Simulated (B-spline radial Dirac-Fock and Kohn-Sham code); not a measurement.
# Elastic scattering of 587 eV electrons by neutral tennessine

These are calculated numbers from a radial B-spline solver; the model is relativistic (Dirac) partial waves in the static field of the Dirac-Fock atom with Furness-McCarthy exchange, without polarisation or absorption potentials.

```
θ (°)  dσ/dΩ (a₀²/sr)  Sherman function
    5             127             0.000
   10            37.3            -0.006
   15            8.91            -0.030
   20            2.46            -0.064
   25            1.79             0.020
   30            2.11             0.096
   35            1.97             0.139
   40            1.27             0.187
   45           0.483             0.278
   50          0.0554             0.301
   55           0.118            -0.569
   60           0.477            -0.203
   65           0.804            -0.097
   70           0.870            -0.040
   75           0.655             0.006
   80           0.321             0.061
   85          0.0738             0.098
   90          0.0266            -0.918
   95           0.148            -0.410
  100           0.305            -0.284
  105           0.369            -0.256
  110           0.296            -0.279
  115           0.147            -0.383
  120          0.0332            -0.726
  125          0.0312             0.218
  130           0.133             0.227
  135           0.253             0.169
  140           0.292             0.150
  145           0.214             0.164
  150          0.0765             0.253
  155         0.00573             0.244
  160           0.116            -0.120
  165           0.433            -0.052
  170           0.863            -0.026
  175            1.23            -0.011
```

The total elastic cross section is 17.5 a₀², the first transport cross section 3.60 a₀² and the second, weighted with (3/2) sin²θ, 4.92 a₀². The mean deflection is ⟨1 − cos θ⟩ = 0.205, and 7.3 % of the collisions scatter beyond 90°.

On this grid of angles the cross section has minima near 25°, 50°, 90°, 125°, 155°, from interference among the few low partial waves with large phase shifts.

Phase shifts modulo π (rad) for κ = −1 to −5: -0.852, -0.480, 0.238, 0.775, 1.182.
